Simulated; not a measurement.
Species: Tc5+. Configuration: [Kr] 4d2.

Method: Dirac Kohn-Sham, PBE, spin-unpolarised, spherical densities, finite nucleus; open shells fill j = l - 1/2 first; Fermi nuclear charge, rms radius 4.4112 fm; computed with a radial shooting solver on a logarithmic mesh with Libxc functionals.

Energy parts (hartree):
part                        energy
total                  -4280.70166
kinetic                 4446.90756
electron-nucleus      -10253.51301
Hartree                 1652.36649
exchange-correlation    -126.46270

Orbitals (lengths in bohr, moments of r in powers of bohr):
orbital,occ.,eigenvalue (hartree),<r^4>,small-component weight
1s1/2,2,-768.9172,6.520e-06,2.46e-02
2s1/2,2,-111.7711,0.001195,5.07e-03
2p1/2,2,-103.2554,0.0007909,5.08e-03
2p3/2,4,-98.90994,0.0008904,4.91e-03
3s1/2,2,-21.45187,0.06017,1.37e-03
3p1/2,2,-18.18010,0.06166,1.32e-03
3p3/2,4,-17.45227,0.06797,1.27e-03
3d3/2,4,-11.66867,0.06829,1.16e-03
3d5/2,6,-11.52858,0.07047,1.14e-03
4s1/2,2,-4.98866,2.145,3.35e-04
4p1/2,2,-4.00329,2.949,2.93e-04
4p3/2,4,-3.88534,3.214,2.83e-04
4d3/2,2,-2.36657,7.678,1.95e-04
4d5/2,0,-2.35079,7.866,1.93e-04

The highest occupied level is 4d3/2 at -64.398 eV. For comparison, the ionisation energy in NIST's Atomic Spectra Database is 72 eV (theoretical). In exact Kohn-Sham theory the highest level is minus the ionisation energy, but local and semilocal functionals leave it too shallow, through self-interaction and a potential that decays too fast; potentials with the right tail come closer. The density falls to 0.001 e/bohr^3 at r = 2.82 bohr. Summed over all electrons, <r^2> = 19.06 bohr^2, which gives a Langevin (diamagnetic) susceptibility term of -15.1 x 10^-6 cm^3/mol. The electron density at the nucleus is 1.002e+05 e/bohr^3.

Beside tabulated values, note that spin-unpolarised runs miss the spin-polarisation part of the exchange energy of open shells.

Run time: the run behind this took 0.1 s on one thread (processor not recorded).
